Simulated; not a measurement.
The nuclear charge of neutral mendelevium is varied continuously with 101 electrons held in [Rn] 5f13 7s2. All-electron calculation, scalar-relativistic Kohn-Sham, PBEsol, spin-polarised, spherical densities, finite nucleus; open shells are filled with parallel spins first (spin-orbit coupling, left out, can overturn this in heavy ions); Fermi nuclear charge, rms radius 5.89 fm (estimated from 0.836 A^(1/3) + 0.57 fm). Program: a radial shooting solver on a logarithmic mesh with Libxc functionals. By the Hellmann-Feynman theorem dE/dZ = E(electron-nucleus)/Z, the electronic potential at the nucleus (averaged over a nucleus of fixed radius). The scalar-relativistic energy here is not variational (the density holds large components alone), so the two differ by a part that grows with Z.

Z      E (hartree)  E(electron-nucleus)/Z (hartree)  HOMO  e(HOMO) (eV)  <r> HOMO (bohr)
100.8  -35415.7544                         -906.262    5f        -2.837            1.114
100.9  -35507.9077                         -907.909    7s        -3.465            3.887
101    -35600.2320                         -909.558    7s        -4.085            3.802
101.1  -35692.7274                         -911.208    7s        -4.727            3.723
101.2  -35785.3942                         -912.860    7s        -5.389            3.651
101.3  -35878.2325                         -914.515    7s        -6.071            3.583
101.4  -35971.2426                         -916.171    7s        -6.771            3.520
101.5  -36064.4246                         -917.829    7s        -7.490            3.461
101.6  -36157.7790                         -919.489    7s        -8.226            3.406
101.7  -36251.3057                         -921.152    7s        -8.978            3.353
101.8  -36345.0052                         -922.816    7s        -9.747            3.304
101.9  -36438.8777                         -924.483    7s       -10.531            3.257
102    -36532.9234                         -926.153    7s       -11.330            3.212

The central difference of E at Z = 101 is -924.099 hartree, to compare with the third column; the second derivative is -17.1 hartree.

Run times: 13 timed runs behind this needed 0.45 to 0.51 s of wall time each (median 0.48 s), on one thread (processor not recorded).
